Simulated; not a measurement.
C5H5F2NbO⁺, that is NbCpOF2 with one electron fewer, relaxed as a doublet with UKS PBE0-D4/def2-SVP, starting from the PBE0-D4/def2-SVP geometry of the neutral singlet. Force threshold 0.02 eV/Å.

In the def2 sets Nb takes a core potential; there is no spin–orbit coupling.

Start:

```tsv
atom	x (Å)	y (Å)	z (Å)
Nb1	0.7942	0.3072	-1.0923
C2	-0.9119	-1.1435	0.1425
C3	-1.4333	0.1647	0.0373
C4	-0.5794	1.0433	0.7572
C5	0.4763	0.2717	1.3045
C6	0.2768	-1.0764	0.9090
H7	-1.3147	-2.0356	-0.3364
H8	-2.3175	0.4584	-0.5273
H9	-0.7013	2.1211	0.8617
H10	1.3059	0.6555	1.8969
H11	0.9376	-1.9119	1.1381
O12	1.8380	1.6349	-0.9436
F13	-0.2633	0.6613	-2.6063
F14	1.8927	-1.1509	-1.5412
```

```tsv
step	energy (eV)	largest force component (eV/Å)	SCF passes
1	-14270.6604	2.489	30
2	-14270.9963	1.063	32
3	-14271.0532	0.236	33
4	-14271.0599	0.086	29
5	-14271.0608	0.058	29
6	-14271.0613	0.038	29
7	-14271.0616	0.042	30
8	-14271.0618	0.031	29
9	-14271.0619	0.008	24
```

Force components are those of the run's own axes.

End:

```tsv
atom	x (Å)	y (Å)	z (Å)
Nb1	0.756	0.182	-1.221
C2	-0.895	-1.104	0.135
C3	-1.397	0.238	0.003
C4	-0.575	1.071	0.767
C5	0.510	0.257	1.319
C6	0.333	-1.058	0.882
H7	-1.356	-2.002	-0.285
H8	-2.298	0.532	-0.537
H9	-0.698	2.144	0.929
H10	1.316	0.634	1.953
H11	0.967	-1.913	1.122
O12	1.586	1.595	-0.759
F13	-0.245	0.556	-2.724
F14	1.997	-1.133	-1.585
```

By distances, no bond broke or formed. The bond that changes most is Nb1–C5, from 2.42 to 2.55 Å (atoms count from 1).

No frequencies were taken in this run, so the end may be a saddle point.

It took 80 s on 2 threads of AMD EPYC 7R13 on a shared host, peak host memory 0.73 GiB.
